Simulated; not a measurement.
Values are calculated unless marked as measured or tabulated.
Species: Er+. Configuration: [Xe] 4f12 6s1.

Code: a radial shooting solver on a logarithmic mesh with Libxc functionals. Model: scalar-relativistic Kohn-Sham, PBE, spin-unpolarised, spherical densities, finite nucleus; Fermi nuclear charge, rms radius 5.2516 fm.

Energy parts (eV):
part                      energy
total                 -356055.54
kinetic                385946.07
electron-nucleus      -873337.03
Hartree                138885.61
exchange-correlation    -7550.19

Orbitals (lengths in bohr, moments of r in powers of bohr):
| orbital | occ. | eigenvalue (eV) | <r^2> | <r> |
|---|---|---|---|---|
| 1s | 2 | -57368.68 | 0.0005680 | 0.02037 |
| 2s | 2 | -9643.594 | 0.008835 | 0.08647 |
| 2p | 6 | -8531.204 | 0.007187 | 0.07672 |
| 3s | 2 | -2165.835 | 0.05803 | 0.2253 |
| 3p | 6 | -1827.339 | 0.05842 | 0.2245 |
| 3d | 10 | -1403.392 | 0.04873 | 0.2038 |
| 4s | 2 | -432.4572 | 0.2916 | 0.5082 |
| 4p | 6 | -321.1250 | 0.3307 | 0.5391 |
| 4d | 10 | -171.9229 | 0.3958 | 0.5838 |
| 5s | 2 | -58.5002 | 1.770 | 1.253 |
| 5p | 6 | -33.0253 | 2.543 | 1.493 |
| 4f | 12 | -9.7215 | 0.9482 | 0.8269 |
| 6s | 1 | -9.0571 | 14.85 | 3.629 |

The highest occupied level is 6s at -9.057 eV. Summed over all electrons, <r^2> = 52.57 bohr^2, which gives a Langevin (diamagnetic) susceptibility term of -41.6 x 10^-6 cm^3/mol. The density falls to 0.001 e/bohr^3 at r = 4.38 bohr. For comparison, the ionisation energy in NIST's Atomic Spectra Database is 11.92 eV (semi-empirical). In exact Kohn-Sham theory the highest level is minus the ionisation energy, but local and semilocal functionals leave it too shallow, through self-interaction and a potential that decays too fast; potentials with the right tail come closer.

Beside tabulated values, note that spin-unpolarised runs miss the spin-polarisation part of the exchange energy of open shells.

The calculation behind this took 0.16 s on one thread (processor not recorded).
